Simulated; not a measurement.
Values are calculated unless marked as measured or tabulated.
The aluminium ion Al3+, configuration [Ne] (the NIST ground configuration). Level of theory: non-relativistic Kohn-Sham, revPBE, spin-polarised, spherical densities, point nucleus (a radial shooting solver on a logarithmic mesh with Libxc functionals).

Local quantities along the radius. ELF = 1/(1 + alpha^2) is the electron localisation function; alpha = (tau - tau_W)/tau_unif compares the Pauli kinetic energy density with that of the uniform gas (summed over spins).

| r (bohr) | ELF | alpha |
|---|---|---|
| 0.003852 | 1.000 | 0.007724 |
| 0.004705 | 1.000 | 0.007958 |
| 0.005747 | 1.000 | 0.008254 |
| 0.007075 | 1.000 | 0.008647 |
| 0.008642 | 1.000 | 0.009136 |
| 0.01056 | 1.000 | 0.009772 |
| 0.01289 | 1.000 | 0.01061 |
| 0.01587 | 1.000 | 0.01179 |
| 0.01939 | 1.000 | 0.01336 |
| 0.02368 | 1.000 | 0.01556 |
| 0.02892 | 1.000 | 0.01877 |
| 0.03561 | 0.999 | 0.02385 |
| 0.04349 | 0.999 | 0.03166 |
| 0.05312 | 0.998 | 0.04476 |
| 0.06489 | 0.995 | 0.06823 |
| 0.07989 | 0.987 | 0.1161 |
| 0.09758 | 0.956 | 0.2133 |
| 0.1192 | 0.846 | 0.4273 |
| 0.1456 | 0.562 | 0.8825 |
| 0.1792 | 0.272 | 1.638 |
| 0.2189 | 0.199 | 2.006 |
| 0.2674 | 0.307 | 1.501 |
| 0.3266 | 0.563 | 0.8810 |
| 0.3989 | 0.764 | 0.5563 |
| 0.4911 | 0.849 | 0.4213 |
| 0.5998 | 0.870 | 0.3869 |
| 0.7326 | 0.852 | 0.4162 |
| 0.8948 | 0.785 | 0.5238 |
| 1.102 | 0.613 | 0.7951 |
| 1.346 | 0.328 | 1.431 |
| 1.644 | 0.091 | 3.152 |
| 2.007 | 0.013 | 8.805 |

On this mesh the ELF has minima near r = 0.22 bohr, which separate the shells, and maxima near 0.60 (0.87).

Run time: the run behind this needed 0.11 s on one thread (processor not recorded).
